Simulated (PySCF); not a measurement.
PySCF was given this input for an anion whose S–O bond is strongly stretched. The SCF reference is a closed-shell singlet, and no other spin state or broken-symmetry solution was tried:
```python
from pyscf import gto, scf, mcscf
import numpy

mol = gto.M(
    atom='''
C    -1.429242    0.331609    0.072349
S     0.219149   -0.492918   -0.167105
O     2.143497    1.397097    0.560058
H    -1.551251    0.622287    1.115388
H    -2.186726   -0.396427   -0.208262
H    -1.498798    1.214443   -0.562535
''',
    basis='6-31g*',
    charge=-1,
    spin=0,
    verbose=3,
)

mf = scf.RHF(mol)
mf.kernel()
mc = mcscf.CASSCF(mf, 4, 2)
mc.fix_spin_(ss=0.0)
mc = mc.state_average_([0.5, 0.5])
mc.kernel()
```

Q: Give the SCF-reference Mulliken (on the basis functions themselves) charges in atom order, which are those of the RHF/6-31G* step before the CASSCF.

A: C1 -0.58, S2 -0.58, O3 -0.24, H4 0.14, H5 0.13, H6 0.14

Q: Predict the SCF-reference HOMO-LUMO gap, taken from the RHF/6-31G* orbital energies.

A: 9.47 eV

Q: Roughly what does the whole run, CASSCF included, cost on one core?

A: around 14 core-seconds (rough).
